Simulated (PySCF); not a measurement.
Magnetisability: `C[N](C)[Ge][N](C)C`, C4H12GeN2

Geometry:
| atom | x (Å) | y (Å) | z (Å) |
| --- | --- | --- | --- |
| Ge1 | 0.029 | -0.107 | -1.503 |
| N2 | 1.444 | 0.097 | -0.337 |
| C3 | 1.579 | -0.292 | 1.044 |
| C4 | 2.676 | 0.633 | -0.869 |
| H5 | 2.449 | -0.947 | 1.171 |
| H6 | 0.691 | -0.838 | 1.351 |
| H7 | 1.716 | 0.574 | 1.706 |
| H8 | 2.549 | 0.835 | -1.934 |
| H9 | 2.949 | 1.570 | -0.370 |
| H10 | 3.506 | -0.072 | -0.741 |
| N11 | -1.426 | -0.158 | -0.370 |
| C12 | -2.640 | -0.760 | -0.870 |
| C13 | -1.618 | 0.435 | 0.929 |
| H14 | -2.954 | -1.600 | -0.238 |
| H15 | -2.466 | -1.137 | -1.880 |
| H16 | -3.463 | -0.035 | -0.901 |
| H17 | -0.734 | 1.006 | 1.199 |
| H18 | -2.478 | 1.116 | 0.913 |
| H19 | -1.807 | -0.321 | 1.702 |

Method used: PySCF, GIAO B3LYP/def2-SVP magnetisability, rotational g tensor and spin-rotation constants, non-relativistic, gas phase. Geometry: GFN2-xTB.

The calculation is non-relativistic, which matters for the atoms heavier than Zn.

Problem. What are the magnetisability and the molar susceptibility?

Solution. Isotropic -1372 × 10⁻³⁰ J/T², or -82.6 × 10⁻⁶ cm³/mol; principal values -1463, -1340, -1311 × 10⁻³⁰ J/T², anisotropy 140 × 10⁻³⁰ J/T² (root of half the summed squared differences of the principal values). The susceptibility is in cgs units.

Problem. Split it along the inertial axes a, b, c into diamagnetic and paramagnetic parts about the centre of mass, with the quadrupole moment.

Solution. 
```csv
axis,χ (10⁻⁶ cm³/mol),diamagnetic (10⁻⁶ cm³/mol),paramagnetic (10⁻⁶ cm³/mol),summed x² of all electrons (Å²),quadrupole Θ (D Å)
a,-79.4,-531.9,452.5,232.6,+4.20
b,-80.7,-1101.7,1021.0,98.3,-3.07
c,-87.7,-1404.0,1316.3,27.1,-1.13
```
Anisotropies 2χaa − χbb − χcc = +9.6 and 2χbb − χaa − χcc = +5.7 × 10⁻⁶ cm³/mol. Θ is traceless in Buckingham's convention.

Problem. And the rotational g tensor?

Solution. 
```tsv
axis	rotational constant (GHz)	g	nuclear part	electronic part
a	2.9652	-0.0302	0.6001	-0.6304
b	1.2976	-0.0098	0.6126	-0.6224
c	0.9748	-0.0047	0.5981	-0.6028
```
Asymmetric top; isotopes 12C, 74Ge, 1H, 14N; no vibrational averaging.

Cost: the PySCF run behind this (19 atoms in its input) took 27 s (wall time) on one thread of Arm Neoverse V2, with a peak memory of 0.83 GiB. The host was shared with other jobs, which can slow a run.
